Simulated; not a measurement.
`[Cl][Mg-]1[O]C=CC=[O+]1` + HCl → `[Cl][Mg][Cl]` + `O=C/C=C\O` at 700 K and 1 bar (ligand exchange at a Mg–O bond).

Gas-phase electronic energies from the program, PBE0-D4/def2-TZVP geometries. CCSD(T)/CBS adds triple-zeta CCSD(T) − MP2 to the extrapolated MP2 energy (def2 sets, frozen cores). This one scheme is used for every species. For Mg outer-core shells are correlated without core-valence functions, which leaves a few kJ/mol of doubt a bond. Each species was taken in one conformer, which may not be the lowest.

```
                  species  CCSD(T)/CBS energy (Eh)  H − E (kJ/mol)  S (J/(mol·K))
`[Cl][Mg-]1[O]C=CC=[O+]1`               -926.13418           236.4          480.7
                      HCl               -460.38127            38.4          211.8
           `[Cl][Mg][Cl]`              -1119.60463            44.7          322.4
              `O=C/C=C\O`               -266.88308           235.0          375.8
```

H − E and S are ideal-gas, rigid-rotor, harmonic terms from PBE0-D4/def2-TZVP, for one conformer and one mirror image of each species. 1 Eh = 2625.50 kJ/mol, R = 8.31446 J/(mol·K).

By hand: ΔE, ΔH, ΔS and ΔG.

ΔE = (-1119.60463) + (-266.88308) − (-926.13418) − (-460.38127) = 0.02774 Eh = 72.8 kJ/mol. Δ(H − E) = 44.7 + 235.0 − 236.4 − 38.4 = 4.9, so ΔH = 77.7 kJ/mol. ΔS = 322.4 + 375.8 − 480.7 − 211.8 = 5.7 J/(mol·K). ΔG = 77.7 − 700 × (5.7)/1000 = 73.7 kJ/mol.

By hand: the equilibrium constant, and the temperature at which ΔG would vanish if ΔH and ΔS stayed fixed.

log₁₀ K = −ΔG/(RT ln 10) = -5.5. ΔG = 0 at ΔH/ΔS = 13632 K, far beyond where these terms or the molecules hold.

The number of gas molecules stays the same, so ΔS is small and ΔH decides. A doubt of 5 kJ/mol in ΔE shifts log₁₀ K by 0.4 here. Other conformers and mirror images would add mixing entropy, several J/(mol·K) or more a flexible species. These are equilibria of isolated gas molecules and say nothing of rates. Largest T1 diagnostic: 0.018 (customary marks: 0.02 for closed shells, 0.045 for open ones).

Wall-clock times of runs on species here (2 to 10 atoms): PBE0-D4/def2-TZVP relaxation (4 runs), 0.65 to 45 s each; PBE0-D4/def2-TZVP vibrational analysis (4 runs), 1.5 s to 4.7 min each. They ran on 2 to 4 threads of Arm Neoverse V1 (where recorded). Some hosts were shared, and the program was a development build.
